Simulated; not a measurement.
Input (X2C-CCSD(T)/cc-pVTZ-DK):

Input:
```yaml
crystal:
  periodic: [false, false, false]
  atoms:
    - {symbol: C, position_ang: [-1.56289751, 0.07488891, -0.02921117]}
    - {symbol: C, position_ang: [-0.35967586, -0.44105238, -0.71570794]}
    - {symbol: C, position_ang: [0.95593966, -0.09731581, -0.06182134]}
    - {symbol: O, position_ang: [1.07916202, 0.54670366, 0.94593619]}
    - {symbol: H, position_ang: [-1.46340044, 0.65405543, 0.87601448]}
    - {symbol: H, position_ang: [-2.54601833, -0.12457396, -0.42903952]}
    - {symbol: H, position_ang: [-0.29230953, -0.09028344, -1.75903592]}
    - {symbol: H, position_ang: [-0.37919533, -1.53842485, -0.82296003]}
    - {symbol: H, position_ang: [1.84742969, -0.49352672, -0.59202579]}
basis:
  gaussian:
    orbitals: cc-pVTZ-DK
magnetization: {spin_polarized: true, initial_magnetization: 1}
correlation: {method: ccsd_t, electrons: outside_noble_gas}
```

Output:

```
Functional definition: HF
integrals: 1.17 GiB planned
1089 factors; integrals over basis functions are off by at most 1.2e-3 eV
mean field: 0.71 GiB planned
mean field evaluation 1: about -5206.8293 eV, gradient 2.7e1 eV
mean field evaluation 2: about -5206.8312 eV, gradient 2.7e1 eV
mean field evaluation 4: about -5210.4830 eV, gradient 3.8e0 eV
mean field evaluation 8: about -5210.6115 eV, gradient 2.2e-1 eV
mean field evaluation 16: about -5209.3340 eV, gradient 1.9e1 eV
mean field evaluation 32: about -5202.9285 eV, gradient 1.2e1 eV
mean field evaluation 64: about -5207.5482 eV, gradient 4.5e-4 eV
mean field -5210.61274852 eV, -191.4864866280 hartree, gradient 2.0e-6 eV, S^2 0.763579; 4 other end points of the search recorded, 0 dependent functions left out
determinant -5210.61274852 eV, -191.4864866280 hartree, with singles and doubles -5230.76794062 eV, -192.2271762758 hartree
determinant -5207.54821065 eV, -191.3738669385 hartree, with singles and doubles -5226.73565336 eV, -192.0789924524 hartree
4 core orbitals not correlated
reference -5210.61274852 eV, -191.4864866280 hartree; 12, 11 occupied and 174, 175 virtual orbitals, 1089 factors
second order -19.10070198 eV of doubles, -0.00000000 eV of singles
coupled cluster: 3.56 GiB planned
cycle   1  -19.90153385 eV  change    -1.8e0 eV  update   2.6e-2
cycle   2  -19.95302756 eV  change   -5.1e-2 eV  update   5.6e-3
cycle   3  -19.95003489 eV  change    3.0e-3 eV  update   2.8e-3
cycle   4  -19.95029960 eV  change   -2.6e-4 eV  update   9.6e-4
cycle   5  -19.95066263 eV  change   -3.6e-4 eV  update   4.7e-4
cycle   6  -19.95067719 eV  change   -1.5e-5 eV  update   1.8e-4
cycle   7  -19.95079344 eV  change   -1.2e-4 eV  update   8.1e-5
cycle   8  -19.95083123 eV  change   -3.8e-5 eV  update   3.5e-5
cycle   9  -19.95082118 eV  change    1.0e-5 eV  update   1.6e-5
perturbative correction -0.82067424 eV, -0.0301592220 hartree
Total energy: -5231.38424394 eV, -192.2498250054 hartree
Relativity: scalar
```

It need not be the lowest isomer of its formula.
